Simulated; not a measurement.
`C[CH2][In]([NH2])[SH]` + silanol → `[NH2][In]([SH])[O][SiH3]` + ethane  (ligand exchange at the In–C bond)

Gas-phase electronic energies from the program, PBE0-D4/def2-TZVP geometries. CCSD(T)/CBS adds triple-zeta CCSD(T) − MP2 to the extrapolated MP2 energy (def2 sets, frozen cores). This one scheme is used for every species. Functionals use def2-TZVPP. B3LYP here is the variant with VWN-RPA as its local correlation; programs differ in this. def2 core potentials past Kr. For In outer-core shells are correlated without core-valence functions, which leaves a few kJ/mol of doubt a bond. One conformer a species, not always the lowest.

`C[CH2][In]([NH2])[SH]`:

Z-matrix (Å, degrees):
```
C
C 1 1.522
H 1 1.095 2 111.3
H 1 1.093 2 111.9 3 -120.0
H 1 1.093 2 111.9 3 120.0
In 2 2.151 1 113.4 3 179.9
H 2 1.093 1 111.3 3 59.3
H 2 1.093 1 111.3 3 -59.2
S 6 2.404 2 118.5 1 0.7
N 6 2.019 2 127.8 1 -173.4
H 9 1.343 6 94.0 2 -177.3
H 10 1.009 6 119.0 2 -163.6
H 10 1.009 6 119.4 2 -24.6
```

`O[SiH3]`:

Cartesian coordinates in Å:
```
O -0.628 1.082 0.279
Si 0.068 -0.389 0.019
H -0.239 1.843 -0.152
H 0.047 -0.760 -1.423
H -0.732 -1.360 0.800
H 1.484 -0.416 0.478
```

`[NH2][In]([SH])[O][SiH3]`:

```xyz
11

N     1.865    1.275   -0.369
In    0.238    0.420   -1.177
S    -0.611    0.483   -3.375
O    -0.983   -0.482    0.104
Si   -0.926   -0.850    1.684
H     2.660    1.409   -0.977
H     2.174    0.856    0.498
H    -1.713   -0.191   -3.002
H     0.442   -0.619    2.249
H    -1.266   -2.284    1.899
H    -1.881   -0.017    2.467
```

`CC`:

Z-matrix (Å, degrees):
```
C
C 1 1.519
H 1 1.093 2 111.4
H 1 1.093 2 111.4 3 120.0
H 1 1.093 2 111.4 3 -120.0
H 2 1.093 1 111.4 3 180.0
H 2 1.093 1 111.4 3 -60.0
H 2 1.093 1 111.4 3 60.0
```

| level | ΔE (kJ/mol) | difference from CCSD(T)/CBS |
| --- | --- | --- |
| PBE-D4 | -65.0 | 7.6 |
| r2SCAN-D4 | -74.0 | -1.4 |
| PBE0-D4 | -66.7 | 5.9 |
| B3LYP-D4 | -73.6 | -1.0 |
| ωB97X-V | -74.6 | -2.0 |
| PBE0 | -67.2 | 5.4 |
| B3LYP | -74.6 | -2.0 |
| HF/def2-TZVPP | -89.8 | -17.2 |
| MP2/def2-TZVPP | -68.5 | 4.1 |
| SCS-MP2/def2-TZVPP | -74.3 | -1.7 |
| CCSD/def2-TZVPP | -72.5 | 0.1 |
| HF/def2-QZVPP | -90.9 | -18.3 |
| MP2/def2-QZVPP | -69.5 | 3.1 |
| HF/CBS(def2) | -91.1 | -18.5 |
| MP2/CBS(def2) | -69.5 | 3.1 |
| CCSD/CBS(def2) | -73.6 | -1.0 |
| CCSD(T)/CBS | -72.6 | 0 |

Largest T1 diagnostic among the species: 0.015.

In def2-TZVPP, CCSD(T) changes the Hartree–Fock value by +18.2 kJ/mol (the triples alone add +1.0 kJ/mol) and MP2 changes it by +21.3 kJ/mol.

CCSD(T)/CBS has its own doubt, a few kJ/mol and more with outer-core shells, so smaller differences from it don't rank the levels.

Wall times of runs on species here (6 to 13 atoms): PBE0-D4/def2-TZVPP single point (4 runs), 0.65 to 15 s each on 2 threads, plus one NVIDIA H100 GPU for one of the runs; B3LYP-D4/def2-TZVPP single point (4 runs), 0.9 to 21 s each on 2 threads, plus one NVIDIA H100 GPU for one of the runs; wB97X-V/def2-TZVPP single point (4 runs), 2.4 to 33 s each on 2 threads, plus one NVIDIA H100 GPU for one of the runs; MP2/def2-QZVPP single point (3 runs), 4.3 to 9.5 s each on 2 threads, plus one NVIDIA H100 GPU for 2 of the runs; PBE0-D4/def2-TZVP vibrational analysis (2 runs), 20 to 22 s each on 2 threads; CCSD(T)/def2-QZVPP single point, 4.8 min on 2 threads. The processor was AMD EPYC 7R13 (where recorded). Some hosts and some GPUs were shared with other jobs. The program was a development build.
